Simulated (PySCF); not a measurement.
# [Ce(Cp)2]+: from a saddle point downhill

PySCF 2.14.0, RKS PBE, Ce lcecp-1-SVP with ECP47, C def2-SVP, H def2-SVP; non-relativistic Hamiltonian with scalar-relativistic core potentials where named; density fitting; no spin-orbit coupling. Relaxed within the symmetry of its start, the geometry (D5d) is

```xyz
21

Ce    0.0000    0.0000    0.0000
C     0.0000    1.2156    2.4906
C    -1.1561    0.3756    2.4906
C    -0.7145   -0.9834    2.4906
C     0.7145   -0.9834    2.4906
C     1.1561    0.3756    2.4906
H     0.0000    2.3138    2.5524
H    -2.2006    0.7150    2.5524
H    -1.3600   -1.8719    2.5524
H     1.3600   -1.8719    2.5524
H     2.2006    0.7150    2.5524
C     0.0000   -1.2156   -2.4906
C    -1.1561   -0.3756   -2.4906
C    -0.7145    0.9834   -2.4906
C     0.7145    0.9834   -2.4906
C     1.1561   -0.3756   -2.4906
H     0.0000   -2.3138   -2.5524
H    -2.2006   -0.7150   -2.5524
H    -1.3600    1.8719   -2.5524
H     1.3600    1.8719   -2.5524
H     2.2006   -0.7150   -2.5524
```

and its lowest harmonic modes are -74, -74, -27, 220, 220, 235 cm⁻¹ (negative: unstable). It was moved along the lowest mode and relaxed again.

(1) Where does it end, and how much lower?

(2) How do the contacts change?

No frequency check is given for the end, and other unstable modes may remain.

An lcecp potential fixes the number of 4f electrons, so in runs with it no electron can move into or out of that shell.

State: singlet in the valence, with the 4f electrons in the core potential.

## Answers

(1) In C1, 0.408 eV lower, after 18 steps:
```xyz
21

Ce    0.0991   -0.8733    0.0005
C    -0.0008    1.2540    1.6812
C    -1.1657    0.4852    1.9876
C    -0.7414   -0.7226    2.6273
C     0.6813   -0.7077    2.7005
C     1.1413    0.5121    2.1096
H     0.0111    2.2605    1.2436
H    -2.2066    0.8039    1.8326
H    -1.4009   -1.5026    3.0358
H     1.3119   -1.4724    3.1771
H     2.1857    0.8528    2.0594
C    -0.0315   -0.9241   -2.7696
C    -1.1760   -0.1874   -2.3337
C    -0.7229    1.0299   -1.7418
C     0.7067    1.0470   -1.8104
C     1.1297   -0.1578   -2.4515
H    -0.0465   -1.8806   -3.3116
H    -2.2261   -0.4814   -2.4781
H    -1.3609    1.8399   -1.3627
H     1.3576    1.8746   -1.4959
H     2.1674   -0.4254   -2.6999
```

(2) 
| contact | saddle (Å) | end (Å) |
| --- | --- | --- |
| Ce1–C2 (Cp) | 2.771 | 2.713 |
| Ce1–C12 (Cp) | 2.771 | 2.774 |
| Ce1–C14 (Cp) | 2.771 | 2.708 |

Run times: 3 timed runs behind this (inputs of 21 atoms) took 3.1 to 7.5 min of wall time each, on 4 threads of Intel Xeon. The hosts were shared with other jobs.
